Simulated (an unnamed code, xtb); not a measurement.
# C3H10BN: 8 structures ranked

8 gas-phase structures of C3H10BN, from a drawn sample of its isomers (lower ones may exist). Each was relaxed with GFN2-xTB; where two conformers were screened, the lower at r2SCAN-D4/def2-SVP//GFN2-xTB is listed:

A. `CNB(C)C`, a singlet
B. `BNCCC`, a singlet
C. `CCB(C)N`, a singlet
D. `CCCBN`, a singlet
E. `CC(C)BN`, a singlet
F. `BN(C)CC`, a singlet
G. `BNC(C)C`, a singlet
H. `CBN(C)C`, a singlet

Q: Make a reasoned guess at their ranking by r2SCAN-D4/def2-SVP//GFN2-xTB single-point energy.

A: Calculated order at r2SCAN-D4/def2-SVP//GFN2-xTB: C (0.0), A (20.7), D (47.0), E (49.0), H (86.1), G (90.3), B (100.0), F (124.7) kJ/mol. Less than 1 kcal/mol parts D and E, so the order within that pair means little.

Energies above the lowest of each column, in kJ/mol; the last columns are at r2SCAN-D4/def2-SVP geometries and were run for some of them only (a dash: not run or not comparable):

```csv
structure,GFN2-xTB,HF/STO-3G,r2SCAN-D4/def2-SVP//GFN2-xTB,r2SCAN-D4/def2-SVP,CCSD(T)/def2-SVP + ΔMP2/def2-TZVPP
C,51.5,0.0,0.0,0.0,0.0
A,46.0,2.2,20.7,22.7,26.8
D,39.2,36.3,47.0,47.1,43.1
E,42.0,41.8,49.0,49.1,43.7
H,28.0,47.8,86.1,–,–
G,0.0,57.4,90.3,–,–
B,10.8,64.4,100.0,–,–
F,7.3,74.9,124.7,–,–
```

CCSD(T)/def2-SVP + ΔMP2/def2-TZVPP puts C lowest of those it was run on; GFN2-xTB picks G. Flexible structures stand in one conformer each, not always the lowest. Frequencies (GFN2-xTB) were run for A, C, D, E alone. ΔMP2 is the change of the MP2 energy from the smaller to the larger basis.

Over these structures GFN2-xTB departs from r2SCAN-D4/def2-SVP//GFN2-xTB by 52.1 kJ/mol on average once a common shift is removed. The r2SCAN-D4/def2-SVP//GFN2-xTB energy: about 2.3 s on a shared host (unnamed code, xtb 6.7.1).

Hardware used for the timed runs behind this: 2 threads of Arm Neoverse V1. The machines were shared, and the unnamed code was a development build.
